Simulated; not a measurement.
Results of a calculation; reference values are marked as such.
Es I, 99 electrons, occupied as [Rn] 5f11 7s2 (the NIST ground configuration). Code: a radial shooting solver on a logarithmic mesh with Libxc functionals. Model: scalar-relativistic Kohn-Sham, r2SCAN, spin-polarised, spherical densities, finite nucleus; open shells are filled with parallel spins first (spin-orbit coupling, left out, can overturn this in heavy ions); meta-GGA in the generalised Kohn-Sham scheme; Fermi nuclear charge, rms radius 5.85 fm (estimated from 0.836 A^(1/3) + 0.57 fm).

Normalised radial functions P(r) = r R(r), r in bohr:

r,6p down,7s up
0.0005966,0.0013,0.0175
0.0008216,0.0021,0.0213
0.001141,0.0035,0.0256
0.001571,0.0058,0.0302
0.002163,0.0095,0.0347
0.003003,0.0157,0.0386
0.004135,0.0254,0.0404
0.005695,0.0402,0.0385
0.007905,0.0627,0.0305
0.01089,0.0927,0.0147
0.01499,0.1285,-0.0093
0.02081,0.1613,-0.0380
0.02866,0.1681,-0.0578
0.03947,0.1193,-0.0512
0.05479,-0.0081,-0.0045
0.07546,-0.1673,0.0600
0.1039,-0.2293,0.0798
0.1442,-0.0533,0.0003
0.1986,0.2474,-0.1043
0.2736,0.2813,-0.0697
0.3798,-0.1400,0.1063
0.523,-0.4759,0.1435
0.7202,-0.1541,-0.0731
0.9918,0.5465,-0.2514
1.377,0.9160,-0.1082
1.896,0.7433,0.2367
2.611,0.3741,0.5063
3.625,0.1151,0.5589
4.992,0.0230,0.4046
6.874,0.0024,0.1887
9.543,0.0001,0.0493
13.14,0.0000,0.0068

6p down: eigenvalue -24.822 eV, 4 radial nodes at r = 0.0539, 0.153, 0.348, 0.775 bohr, <r> = 1.64 bohr, 90 % of the charge inside 2.39 bohr. 7s up: eigenvalue -4.154 eV, 6 radial nodes at r = 0.0134, 0.0561, 0.144, 0.314, 0.660, 1.53 bohr, <r> = 3.92 bohr, 90 % of the charge inside 5.80 bohr.

The calculation behind this took 0.55 s of wall time on one thread of Intel Xeon Platinum 8488C. The host was shared, so the time is rough.
